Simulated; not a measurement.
Results of a calculation; reference values are marked as such.
Numerical settings for the californium ion Cf+, [Rn] 5f10 7s1. Level of theory: scalar-relativistic Kohn-Sham, PBEsol, spin-polarised, spherical densities, point nucleus; open shells are filled with parallel spins first (spin-orbit coupling, left out, can overturn this in heavy ions) (a radial shooting solver on a logarithmic mesh with Libxc functionals). The defaults (mesh step 0.008 in ln r, mesh end at 40 bohr or more with all orbitals vanishing there, Anderson mixing 0.5 over 9 steps, residual threshold near 1e-9 with the energy settled to 1e-9 hartree or 1e-11 of itself, here a cap of 86 iterations) give E = -32937.863 hartree and 5f at -9.391 eV in 16 iterations. Run on one thread of a shared host, so times are rough (Arm Neoverse V1): 0.44 s of CPU time, 0.44 s wall, 16 iterations on 2686 mesh points. Changes against that run (0 stands for a change within the tolerance of the run):

setting                    iterations  converged  E (mhartree)  e(5f) (meV)  CPU (s)
mesh step in ln r 0.003            16        yes             0            0      1.1
mesh step in ln r 0.08              2         no      diverged            -     0.03
mesh step in ln r 0.2               4         no      diverged            -     0.01
mesh end (bohr) 400                16        yes             0            0     0.44
mesh end (bohr) 12                 16        yes      +0.00884       +0.841     0.42
residual threshold 1e-13           22        yes             0            0     0.49
residual threshold 1e-16           86         no             0            0     0.96
mixing 0.05                        28        yes             0            0     0.74
linear mixing, mixing 0.8          86         no     +5.31e+04     +8.3e+03        4
linear mixing, mixing 0.5          33        yes             0            0     0.78
mixing history 20                  21        yes             0            0     0.52
iteration cap 2                     2         no          -481    -1.76e+04     0.09

No run marked as converged misses the energy by more than 1 mhartree. A mesh that ends early acts as a hard wall.
